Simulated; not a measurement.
Someone proposes this structure and relaxes it. SnCl3(CH3), start shape: trigonal monopyramidal, Cl at the apex.

```xyz
8

Sn     0.4749     0.8225    -0.3167
Cl     0.4749     0.8225     2.2167
Cl     3.0082     0.8225    -0.3167
Cl    -0.7918     3.0165    -0.3167
C     -0.6551    -1.1347    -0.3167
H     -0.8370    -1.4498    -1.3441
H     -0.0664    -1.8947     0.1971
H     -1.6076    -1.0049     0.1971
```
Charge 0, spin multiplicity 1.

Q: Does this structure survive relaxation with B3LYP (VWN5)-D3(BJ)/def2-TZVP with def2 ECPs, restricted, and what comes out?

A: After 7 energy evaluations the energy has fallen by 34.3 kcal/mol and the intended bonds are there, in a shape that is tetrahedral. The end point (C3v): minimum.

Final geometry:
```xyz
8

Sn     0.4189     0.7255     0.2247
Cl     0.5591     0.9684     2.5394
Cl     2.6019     0.7610    -0.5940
Cl    -0.6419     2.6338    -0.5940
C     -0.6118    -1.0598    -0.3282
H     -0.6415    -1.1111    -1.4141
H     -0.0672    -1.9064     0.0831
H     -1.6174    -1.0114     0.0831
```

Bonds are judged by distance (1.2 times the sum of covalent radii, 1.32 for bridging hydrogen, 1.5 where pieces are held stiffly; atoms across a flat four-ring of two O, N, S or halogen bridges, and doubly bridged s-block atoms, are not joined).
